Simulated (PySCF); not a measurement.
Zero-point energy (kcal/mol) of eight silicon and germanium compounds: PBE-D3(BJ) beside ωB97X-D3(BJ), computed with PySCF for isolated molecules in the bases named; differences from unrounded values. The eight are the first of their class met in an unordered collection, after screening for sound electronic states; none was chosen by its value. Each level has its own optimised geometry.

| molecule | basis | ωB97X-D3(BJ) | PBE-D3(BJ) | difference |
|---|---|---|---|---|
| FH5SSi2, SMILES F[SiH2]S[SiH3] | def2-SVP | 30.61 | 28.95 | -1.66 |
| FGeH₅SSi, SMILES F[SiH2][S][GeH3] | def2-SVP | 29.68 | (withheld) | (withheld) |
| C3H9ClOSi, SMILES OCCC[SiH2]Cl | def2-SVP | 75.04 | 71.87 | -3.17 |
| C2H7NSi2, SMILES [SiH3][C@H]1N=C[SiH2]1 | def2-SVP | 50.54 | (withheld) | (withheld) |
| C3H8OSi, SMILES [SiH2](OC)C=C | def2-SVP | 64.62 | 61.86 | -2.76 |
| 1-silylprop-2-en-1-one (C3H6OSi), SMILES C=CC(=O)[SiH3] | def2-SVP | 48.58 | (withheld) | (withheld) |
| 1,3-disilinane (C₄H₁₂Si₂), SMILES C1C[SiH2]C[SiH2]C1 | def2-SVP | 92.22 | 88.47 | -3.75 |
| Si(H)(F)2(OEt) (C2H6F2OSi), SMILES CCO[SiH](F)F | def2-SVP | 54.58 | 52.40 | -2.19 |

Q: Complete the blanks. (An estimate is asked for; the answer gives what the named calculation found.)

A: 
- FGeH₅SSi, SMILES F[SiH2][S][GeH3], PBE-D3(BJ): 27.97
- FGeH₅SSi, SMILES F[SiH2][S][GeH3], difference: -1.71
- 1-silylprop-2-en-1-one (C3H6OSi), SMILES C=CC(=O)[SiH3], PBE-D3(BJ): 46.34
- 1-silylprop-2-en-1-one (C3H6OSi), SMILES C=CC(=O)[SiH3], difference: -2.23
- C2H7NSi2, SMILES [SiH3][C@H]1N=C[SiH2]1, PBE-D3(BJ): 47.91
- C2H7NSi2, SMILES [SiH3][C@H]1N=C[SiH2]1, difference: -2.64

PBE-D3(BJ) lies below ωB97X-D3(BJ) in 8 and above it in 0 of the eight; the mean signed difference is -2.51 and the largest -3.75 kcal/mol.
